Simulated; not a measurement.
The gradient vanishes at this geometry of CrH2 (point group D∞h).

```xyz
3

Cr     0.0000     0.0000     0.0000
H      1.7682     0.0603    -0.0345
H     -1.7681    -0.0602     0.0345
```
Charge 0, spin multiplicity 7.

### Question
Is this stationary point a minimum or a saddle point for B3LYP (VWN5)/def2-TZVP, unrestricted? Give the evidence from the Hessian.

### Answer
Minimum. Modes (cm⁻¹): 544, 544, 1180, 1300. At this level the state lies 38.5 kcal/mol above the bent (C2v) minimum found at multiplicity 5. For the linear septet <S²> = 12.00.
